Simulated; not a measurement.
Reaction (formal exchange of groups at the Si–F bond): `F[SiH]([SiH3])Cl` + `CC(C)[CH2][AlH2]` → `[AlH2][SiH]([SiH3])Cl` + `CC(C)CF`

Gas-phase electronic energies from the program, PBE0-D4/def2-TZVP geometries. CCSD(T)/CBS adds triple-zeta CCSD(T) − MP2 to the extrapolated MP2 energy (def2 sets, frozen cores). Functionals use def2-TZVPP. One conformer a species, not always the lowest.

```tsv
level	ΔE (eV)
LDA (SPW92)	1.81
r2SCAN	1.92
r2SCAN0	1.94
MP2/def2-QZVPP	2.18
```

What does CCSD(T)/CBS give? (Estimate.)

The calculation gave: +2.01 eV. The listed levels differ from it by -0.20, -0.09, -0.07, 0.17 eV.

What do rigid-rotor, harmonic-oscillator terms from PBE0-D4/def2-TZVP frequencies (298.15 K, 1 bar) make of the CCSD(T)/CBS value? (Best estimate.)

Computed: ΔZPE = +0.04 eV, ΔH = +2.06 eV, ΔS = 8 J/(mol·K), ΔG = +2.03 eV.

Largest T1 diagnostic among the species: 0.012.

At CCSD(T), def2-SVP lies −0.31 eV from the extrapolated value and def2-TZVPP −0.05 eV. Leaving LDA and LC-ωPBE aside and taking each functional with its dispersion term where it has one, the values, not all of them listed here, spread over 0.27 eV, from PBE-D4 to ωB97M-V. LDA lies +0.07 eV from PBE without D4.

CCSD(T)/CBS has its own doubt, a few kJ/mol and more with outer-core shells, so smaller differences from it don't rank the levels.

Wall-clock times of runs on species here (8 to 16 atoms): PBE-D4/def2-TZVPP single point (4 runs), 3 to 8.5 s each; CCSD(T)/def2-SVP single point (4 runs), 2.9 to 21 s each; MP2/def2-QZVPP single point (4 runs), 23 to 68 s each; CCSD(T)/def2-TZVPP single point (4 runs), 1.7 to 27 min each. They ran on 2 to 4 threads of Arm Neoverse V1 (where recorded). Some hosts were shared, and the program was a development build.
